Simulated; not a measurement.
Reaction (formal exchange of groups at a B–O bond): `CB(O)[SiH2]O` + `NC(N)=CO` → `CB(N)[SiH2]O` + `N/C(O)=C\O`

Gas-phase electronic energies from the program, PBE0-D4/def2-TZVP geometries. CCSD(T)/CBS adds triple-zeta CCSD(T) − MP2 to the extrapolated MP2 energy (def2 sets, frozen cores). DFT in def2-TZVPP. B3LYP here is the variant with VWN-RPA as its local correlation; programs differ in this. One conformer a species, not always the lowest.

Is it downhill or uphill in electronic energy at CCSD(T)/CBS, and by how much? (Best estimate.)

The program gave: Uphill: ΔE = +20.3 kJ/mol.

What do these levels give: r2SCAN-D4, PBE, PBE0, B3LYP, CCSD(T)/def2-TZVPP, SCS-MP2/def2-QZVPP? (Estimate.)

The program gave: r2SCAN-D4 17.8, PBE 14.5, PBE0 16.7, B3LYP 19.2, CCSD(T)/def2-TZVPP 17.4, SCS-MP2/def2-QZVPP 21.3 kJ/mol.

Largest T1 diagnostic among the species: 0.013.

In def2-TZVPP, CCSD(T) changes the Hartree–Fock value by −5.9 kJ/mol (the triples alone add −1.4 kJ/mol) and MP2 changes it by −3.3 kJ/mol.

Wall-clock times of runs on species here (10 to 13 atoms): PBE0-D4/def2-TZVPP single point (4 runs), 1.6 to 3.4 s each; CCSD(T)/def2-TZVPP single point (4 runs), 94 s to 3.9 min each. They ran on 4 threads of various Arm Neoverse processors. The hosts were shared with other jobs. The program was a development build.
